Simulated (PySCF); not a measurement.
Level of theory: delta-SCF UKS SCAN, pcX-2 on the ionised atom, pcseg-1 elsewhere, spin-free X2C in PySCF. Geometries: PBE0-D3(BJ)/def2-SVP; isolated species, one conformer each. Values against the vacuum level.

Task: Order these sites by rising C 1s binding energy.
A. C6 in `[CH3:1][CH2:2][Se:3](=[O:4])(=[O:5])[C@@H:6]([F:7])[O:8][CH3:9]`
B. C1 in `[CH3:1][NH:2][CH:3]([CH3:4])[CH3:5]`
C. C2 in `[CH3:1][CH2:2][CH2:3][CH2:4][NH2:5]`
D. Carbon in `N#C[SiH2][AsH2]`

Result: C (290.50 eV), B (291.26 eV), D (291.81 eV), A (294.78 eV).

The highest is bonded to F, O, Se and H, the lowest to 2 C and 2 H; the range is 4.28 eV.

Task: Rank by computed N 1s binding energy, lowest first.
A. Nitrogen in `CCCCN`
B. Nitrogen in `CNC(C)C`
C. Nitrogen in `N#C[SiH2][AsH2]`

Result: B (404.54 eV), A (404.89 eV), C (405.20 eV).

From the lowest up, the atoms are bonded to: 2 C and H (404.54); C and 2 H (404.89); C (triple bond) (405.20).

Cost: 4 timed runs behind this (inputs of 8 to 18 atoms) needed 14 s to 11 min of wall time each, on one thread (processor not recorded).
